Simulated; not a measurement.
The numbers below are computed, except where a source is named.
All-electron atom: Lu IX in [Kr] 4d10 4f13 5s2 5p1 5f1 (not the ground configuration). Level of theory: Dirac Kohn-Sham, revPBE, spin-unpolarised, spherical densities, finite nucleus; open shells fill j = l - 1/2 first; Fermi nuclear charge, rms radius 5.37 fm (a radial shooting solver on a logarithmic mesh with Libxc functionals).

X-ray form factor f0, the Fourier transform of the density (f0(0) = 63):

sin(theta)/lambda (1/angstrom)  f0 (electrons)
0.05                                    62.593
0.1                                     61.433
0.15                                    59.671
0.2                                     57.485
0.25                                    55.031
0.3                                     52.422
0.4                                     47.050
0.5                                     41.840
0.6                                     37.086
0.8                                     29.370
1                                       23.907
1.25                                    19.494
1.5                                     16.774
2                                       13.261

Timing: the run behind this took 0.13 s of wall time on one thread (processor not recorded).
